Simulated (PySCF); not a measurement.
Substituent chemical shifts

Parent skeleton `[BH3-:1][n+:2]1[cH:3][cH:4][cH:5][cH:6][cH:7]1`; one hydrogen on atom 1 is replaced by X. Hydrogens on one atom are averaged.

[PySCF 2.14: geometry: PBE0-D3(BJ)/def2-SVP; shielding tensors at PBE0/pcSseg-1 (GIAO); relativity neglected; no solvent model; equivalent nuclei averaged; single conformer]

δ = σ(ref) − σ, references computed at the same level: ¹¹B (σref 100.73) against BF3·OEt2; ¹⁵N (σref 265.67) against NH3; ¹³C (σref 184.41), ¹H (σref 31.27) vs TMS.

Parent (X = H): B1 -15.0, N2 296.7, C3/C7 154.4, C4/C6 129.5, C5 142.7, H(B1) 3.19, H(C3)/H(C7) 8.94, H(C4)/H(C6) 7.35, H(C5) 7.77 ppm. Effects are Δδ = δ(X) − δ(H), positive for deshielding.

(1) Order these by the shift of H(C3)/H(C7), most shielded first.
A. X = CH2OCH3
B. X = CH2F
C. X = C2H5
D. X = BF2

(2) Order these by the shift of H(C4)/H(C6), most shielded first.
A. X = B(OH)2
B. X = N(SiH3)2
C. X = iPr

(3) Order these by the shift of H(C5), most shielded first.
A. X = CHF2
B. X = CH2OCH3
C. X = B(OH)2

## Answers

(1) D (-0.21 ppm), C (-0.01 ppm), A (+0.15 ppm), B (+0.40 ppm).

(2) A (-0.06 ppm), C (+0.06 ppm), B (+0.22 ppm).

(3) C (-0.09 ppm), B (+0.06 ppm), A (+0.18 ppm).

Experimental scales use liquid or dissolved standards, which lie at an offset from isolated NH3 (liquid NH3: subtract about 20 ppm). Unscaled 15N shifts of sp2 nitrogen come out 20 to 40 ppm too high even then.

Cost: 10 timed runs behind this (PBE0/pcSseg-1 NMR shielding; inputs of 15 to 24 atoms) took 19 s to 2.2 min of wall time each (median 76 s), on one thread of various Arm Neoverse and Intel Xeon processors (where recorded). Some hosts were shared with other jobs.
